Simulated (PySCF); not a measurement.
Here is a job for PySCF.
```python
from pyscf import gto, scf, dft

mol = gto.Mole()
mol.atom = '''
    Cl   -0.00000000   -0.00000000   -0.07094563
    H     0.00000000    0.00000000    1.20607566
'''
mol.basis = 'def2-qzvp'
mol.verbose = 3
mol.build()

mf = dft.RKS(mol)
mf.xc = 'm062x'
mf = mf.density_fit(auxbasis='def2-universal-jkfit')
mf.kernel()
mf.analyze()
```

Task: What is the computed total energy (DF-M062X/def2-QZVP (PySCF))?

Result: -460.8150 Eh
